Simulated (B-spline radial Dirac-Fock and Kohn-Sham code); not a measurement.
Electron momentum distribution of Rn⁺: Compton profiles

System: radon as Rn⁺, [Xe] 4f14 5d10 6s1 6p6 (not the ground configuration).

Input file task.json (cfg lists n, l and occupation; rrms is the nuclear radius in fm):

```json
{"items": [{
  "Z": 86,
  "q": 1,
  "cfg": [[1, 0, 2], [2, 0, 2], [2, 1, 6], [3, 0, 2], [3, 1, 6], [3, 2, 10], [4, 0, 2], [4, 1, 6], [4, 2, 10], [4, 3, 14], [5, 0, 2], [5, 1, 6], [5, 2, 10], [6, 0, 1], [6, 1, 6]],
  "A": 222,
  "rrms": 5.6915,
  "do": ["scatter"],
  "s": [0.0, 0.05, 0.1, 0.15, 0.2, 0.25, 0.3, 0.35, 0.4, 0.45, 0.5, 0.6, 0.7, 0.8, 0.9, 1.0, 1.1, 1.2, 1.4, 1.6, 1.8, 2.0, 2.5, 3.0, 3.5, 4.0, 5.0, 6.0],
  "pz": [0, 0.1, 0.14, 0.2, 0.27, 0.38, 0.54, 0.75, 1.1, 1.5, 2.1, 2.9, 4.0, 5.6, 7.9, 11.0, 15.0, 22.0, 30.0, 42.0, 59.0],
  "hv_scatter": [1000, 2000, 5000, 8047.8, 10000, 17479.3, 50000, 100000]
}]}
```

Launch: `python xray_run.py task.json out`

Method: the impulse approximation on relativistic Hartree-Fock (Dirac-Fock) wave functions, averaged over the configuration. Computed with a B-spline atomic structure program. pz is in atomic units of momentum; subshell profiles are per electron, for a selection of subshells; open shells are spread over both j values by their weights.

```
  pz  J total  J 1s1/2  J 2p1/2   J 5s1/2   J 6p3/2
   0    10.74  0.00824   0.0142     0.284     0.590
 0.1    10.71  0.00824   0.0142     0.283     0.590
0.14    10.69  0.00824   0.0142     0.282     0.589
 0.2    10.63  0.00824   0.0142     0.279     0.586
0.27    10.51  0.00824   0.0142     0.275     0.576
0.38    10.22  0.00823   0.0142     0.267     0.542
0.54    9.535  0.00823   0.0142     0.251     0.451
0.75    8.416  0.00823   0.0142     0.224     0.293
 1.1    6.895  0.00823   0.0142     0.171    0.0954
 1.5    5.961  0.00823   0.0142     0.113    0.0255
 2.1    4.972  0.00822   0.0142    0.0536    0.0188
 2.9    3.775  0.00821   0.0142    0.0282    0.0108
   4    2.838  0.00819   0.0142    0.0261   0.00233
 5.6    2.186  0.00815   0.0142    0.0133   0.00141
 7.9    1.436  0.00807   0.0141   0.00333  0.000575
  11   0.8339  0.00792   0.0138   0.00269  0.000137
  15   0.4835  0.00766   0.0131  0.000788  0.000110
  22   0.2233  0.00707   0.0108  0.000283  1.90e-05
  30   0.1083  0.00625  0.00763  0.000155  8.75e-06
  42  0.04496  0.00494  0.00386  2.22e-05  6.04e-06
  59  0.01746  0.00331  0.00134  8.74e-06  1.78e-06
```

J(0) = 10.74. The 6p3/2 subshell gives the largest part, 22 %.

Mean momentum ⟨p⟩ by subshell (a.u.): 1s1/2 98.3, 2s1/2 35.0, 2p1/2 45.7, 2p3/2 38.2, 3s1/2 17.5, 3p1/2 20.9, 3p3/2 18.6, 3d3/2 22.4, 3d5/2 21.7, 4s1/2 9.24, 4p1/2 10.4, 4p3/2 9.46, 4d3/2 10.6, 4d5/2 10.3, 4f5/2 11.0, 4f7/2 10.9, 5s1/2 4.30, 5p1/2 4.61, 5p3/2 4.18, 5d3/2 4.06, 5d5/2 3.92, 6s1/2 1.62, 6p1/2 1.58, 6p3/2 1.37.
